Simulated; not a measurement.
Program: an electronic-structure code. Geometries: PBE0-D4/def2-TZVP. ΔE: electronic, gas phase. CBS: MP2 limit from def2 TZ/QZ plus the TZ coupled-cluster correction, frozen cores. This one scheme is used for every species. DFT in def2-TZVPP. For Br outer-core shells are correlated without core-valence functions, which leaves a few kJ/mol of doubt a bond. Scalar relativity is left out up to krypton. One conformer a species, not always the lowest.

`CNBBr` + NH₃ → `CNBN` + HBr  (ligand exchange at a B–Br bond)

`CNBBr`:

```xyz
9

C    -0.570    1.030   -0.294
N     0.166    0.026    0.441
B     0.523   -1.219   -0.029
Br    1.512   -2.422    1.117
H     0.013    1.949   -0.405
H    -1.511    1.278    0.206
H    -0.801    0.649   -1.288
H     0.427    0.292    1.379
H     0.241   -1.583   -1.127
```

NH₃:

```xyz
4

N     0.205   -0.186   -0.054
H     0.505    0.523    0.604
H    -0.096    0.294   -0.893
H    -0.614   -0.631    0.343
```

`CNBN`:

Z-matrix (Å, degrees):
```
C
N 1 1.440
H 1 1.096 2 112.2
H 1 1.096 2 112.2 3 121.6
H 1 1.091 2 109.0 3 -119.2
B 2 1.407 1 125.7 3 119.2
H 2 1.008 1 114.2 3 -60.8
N 6 1.411 2 123.0 1 -180.0
H 6 1.201 2 118.5 1 0.0
H 8 1.005 6 124.6 2 -0.0
H 8 1.002 6 121.8 2 -180.0
```

HBr:

Cartesian coordinates in Å:
```
Br -0.161 0.128 0.680
H 0.161 -0.128 -0.680
```

CCSD(T)/CBS gives +3.5 kJ/mol.

(1) Another level gave -3.5 kJ/mol. Which?
A. CAM-B3LYP-D4/def2-TZVPP
B. ωB97M-V/def2-TZVPP
C. MP2/def2-TZVPP
D. CCSD(T)/def2-TZVPP

Largest T1 diagnostic among the species: 0.011.

## Answers

(1) B. ωB97M-V -3.5, CCSD(T)/def2-TZVPP 1.7, CAM-B3LYP-D4 -10.2, MP2/def2-TZVPP 5.7 kJ/mol.

In def2-TZVPP, CCSD(T) changes the Hartree–Fock value by +7.4 kJ/mol (the triples alone add +2.1 kJ/mol) and MP2 changes it by +11.4 kJ/mol. Leaving LDA and LC-ωPBE aside and taking each functional with its dispersion term where it has one, the values, not all of them listed here, spread over 11.2 kJ/mol, from CAM-B3LYP-D4 to PBE-QIDH. LDA lies −10.8 kJ/mol from PBE without D4.

CCSD(T)/CBS has its own doubt, a few kJ/mol and more with outer-core shells, so smaller differences from it don't rank the levels.

Wall-clock times of runs on species here (2 to 11 atoms): LC-wPBE/def2-TZVPP single point (4 runs), 0.55 to 3.1 s each; CAM-B3LYP-D4/def2-TZVPP single point (4 runs), 0.53 to 3.8 s each; B3LYP-D4/def2-TZVPP single point (4 runs), 0.55 to 5.5 s each; wB97M-V/def2-TZVPP single point (4 runs), 1.5 to 14 s each; PBE0-D4/def2-TZVP relaxation (4 runs), 2.4 to 24 s each; PBE0-D4/def2-TZVP vibrational analysis (4 runs), 3.5 s to 2.6 min each. They ran on 2 to 4 threads of various AMD EPYC and Arm Neoverse processors (where recorded). Some hosts were shared, and the program was a development build.
